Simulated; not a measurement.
Problem. These are the eigenvalues of the occupied orbitals of an atom or ion with whole-number occupations (eV). All-electron calculation, scalar-relativistic Kohn-Sham, PBEsol, spin-unpolarised, spherical densities, finite nucleus; Fermi nuclear charge, rms radius of each element as measured or else 0.836 A^(1/3) + 0.57 fm. Program: a radial shooting solver on a logarithmic mesh with Libxc functionals.

| orbital | eigenvalue |
|---|---|
| 1s | -138991.9 |
| 2s | -26788.51 |
| 2p | -21648.56 |
| 3s | -6955.148 |
| 3p | -5552.015 |
| 3d | -4467.497 |
| 4s | -1880.101 |
| 4p | -1423.025 |
| 4d | -1010.078 |
| 4f | -589.7246 |
| 5s | -467.0421 |
| 5p | -320.5162 |
| 5d | -179.4270 |
| 6s | -102.6244 |
| 6p | -66.6249 |
| 5f | -50.3085 |

Which element is it, and in what charge state? The configuration may be excited.

Solution. Z = 99, einsteinium, charge +4: Es4+ in [Rn] 5f9. The list shows which subshells hold electrons but not how many an open one holds; the 1s level, -5107.9 hartree, gives Z - s = 101.1 by -(Z - s)^2/2, which with screening and relativity narrows Z to a few neighbours, and the depths of the outer levels then fix element, charge and occupations together.

Cost: the run behind this needed 0.19 s of wall time on one thread (processor not recorded).
